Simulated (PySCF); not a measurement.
Al(CF$_{3}$)(H)(OH), singlet, at a fixed generated geometry that was not relaxed here; its Al–O–H angle is nearly linear.

Input for PySCF:
```python
from pyscf import gto, scf, ci

mol = gto.M(
    atom='''
Al   -0.38110000    0.49170000    0.64370000
C     0.20390000   -1.01940000   -0.60290000
F    -1.11680000   -1.44940000   -0.63120000
F     0.94660000   -2.13390000   -0.58450000
F     0.40410000   -0.47000000   -1.83460000
H    -1.78970000    0.26530000    1.13190000
O     0.59970000    1.77130000    0.86990000
H     1.13330000    2.54430000    1.00780000
''',
    basis='def2-svp',
    verbose=4,
    max_memory=1800,
)

mf = scf.RHF(mol)
mf.kernel()

myci = ci.CISD(mf, frozen=10)
myci.kernel()
print('E(CISD) = %.10f' % myci.e_tot)
```

Question: Give the dipole moment of the RHF reference (RHF/def2-SVP, not the CISD density) in PySCF.

Answer: 4.10 D

Question: What is the nuclear repulsion energy at this geometry (it doesn't depend on method or basis)?

Answer: 303.5681 Eh
